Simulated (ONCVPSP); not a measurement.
Cm: ONCV pseudisation with PBE, scalar-relativistic reference atom.

ONCVPSP 4.0.1 input, shortened (lines: element, Z, core and valence counts, functional; n l f; lmax; l rc ep ncon nbas qcut; lloc lpopt rc5 dvloc0; l nproj debl; icmod fcfact rcfact), PBE, scalar-relativistic:

```
  Cm 96.00   12    6        4      upf
    1    0    2.00
    2    0    2.00
    2    1    6.00
    3    0    2.00
    3    1    6.00
    3    2   10.00
    4    0    2.00
    4    1    6.00
    4    2   10.00
    4    3   14.00
    5    0    2.00
    5    1    6.00
    5    2   10.00
    5    3    7.00
    6    0    2.00
    6    1    6.00
    6    2    1.00
    7    0    2.00
    3
    0    2.50    0.00    4    7    6.30
    1    1.65    0.00    4    7    4.60
    2    1.20    0.00    4    8   10.70
    3    1.50    0.00    4    8   12.70
    4    3    0.90    2.00
    0    2    3.80
    1    2    3.90
    2    2    3.50
    3    2    2.20
    3    5.25    1.30
```

Poles of the logarithmic derivatives, all-electron (AE) and pseudo (PS). s: poles at -2.0, 2.2 (AE) and -2.0, 2.2 (PS) Ha. p: poles at 1.7 (AE) and 1.7 (PS) Ha. d: poles at -3.3 (AE) and -3.3 (PS) Ha. f: poles at 0.7 (AE) and 0.7 (PS) Ha. Test radii: s 2.53, p 1.68, d 1.22, f 1.52 bohr.

* Cutoffs needed: 57 Ha and 64 Ha (the cutoffs (Ha) at which the residual kinetic energy of the hardest occupied pseudo-wave falls to 1 and 0.1 mHa per electron)
* Ghost test: ghosts flagged at negative energy: s at -273.4 eV, p at -22.7 eV; no localised positive-energy state flagged; a true bound ghost makes a file unfit for plane-wave use
* Configuration tests: 2 of 4 tests not solved or not reliable
* rms error of d²Exc/dni dnj: 3.15 mHa without and 1.56 mHa with the model core

Timing: the ONCVPSP run behind this took 5.2 s on one thread (processor not recorded).
